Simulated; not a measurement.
Cartesian coordinates (Å):
```xyz
8

O     -1.5824     0.0412     1.1692
Si    -0.5596    -0.1092    -0.0828
O      0.6748    -1.1432     0.1008
Si     1.9179     0.0660    -0.1284
H     -1.2254    -0.0172     2.0609
H     -1.3702    -0.2156    -1.3008
H      1.7902     0.2031    -1.6576
H      0.3547     1.1749    -0.1614
```
Charge +1, spin multiplicity 2.

Method: the program with frozen-core CCSD(T)/cc-pVTZ // r2SCAN-D4/def2-TZVP. The geometry is that of the parent before the electron was removed.

```
Property                        Value
----------------------  -------------
HF energy               -729.78278 Ha
MP2 correlation energy    -0.68063 Ha
```

Problem. Estimate the CCSD correlation energy, the (T) correction, the total energy and the T1 diagnostic.

Solution. 
```
Property                         Value
-----------------------  -------------
CCSD correlation energy    -0.70696 Ha
(T) correction             -0.02797 Ha
CCSD(T) total energy     -730.51771 Ha
T1 diagnostic                    0.021
```
